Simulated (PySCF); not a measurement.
Species: pivaloyl fluoride, C₅H₉FO.
SMILES: `CC(C)(C)C(=O)F`

Torsions of this conformer, `[CH3:1][C:2]([CH3:3])([CH3:4])[C:5](=[O:6])[F:7]`: C1–C2–C5–O6 1°.

The closed-shell ground state was solved at several levels (PySCF, density fitting, gas phase, non-relativistic). Geometry: PBE0-D3(BJ)/def2-SVP; no solvent, vibrations or thermal averaging.

| level | basis functions | total energy (Eh) | HOMO (eV) | LUMO (eV) | gap (eV) | dipole (D) |
| --- | --- | --- | --- | --- | --- | --- |
| PBE0/pcSseg-1 | 164 | -370.5905 | -8.65 | -0.26 | 8.39 | 3.03 |
| B3LYP/pcJ-1 | 279 | -371.0583 | -8.39 | -0.55 | 7.84 | 2.99 |
| B97-2/pcSseg-1 | 164 | -370.8770 | -8.37 | -0.35 | 8.02 | 3.03 |

Question: What might PBE0/def2-SVPD (218 basis functions) give for the same quantities?

Answer: Total energy -370.3771 Eh, HOMO -8.74 eV, LUMO -0.42 eV, gap 8.32 eV, dipole 3.10 D.

Question: Over all these levels, which gives the widest orbital gap and which the narrowest?

Answer: PBE0/pcSseg-1 (global hybrid, 25 % exact exchange) has the widest, 8.39 eV, and B3LYP/pcJ-1 (global hybrid, 20 % exact exchange) the narrowest, 7.84 eV. Functional and basis both differ between the two, so the spread mixes both effects.

Question: How far do the dipole and the HOMO energy spread over the levels?

Answer: The dipole runs from 2.99 to 3.10 D (mean 3.04 D) and the HOMO from -8.74 to -8.37 eV.

Wall times with 16 atoms in the input: B97-2/pcSseg-1 NMR shielding, 16 s; PBE0/pcSseg-1 NMR shielding, 23 s; B3LYP/pcJ-1 indirect spin-spin coupling, 60 s; TDDFT PBE0/def2-SVPD, 2.2 min. They ran on one thread of Arm Neoverse V1. This isn't a like-for-like benchmark. The hosts were shared with other jobs, which can slow a run.
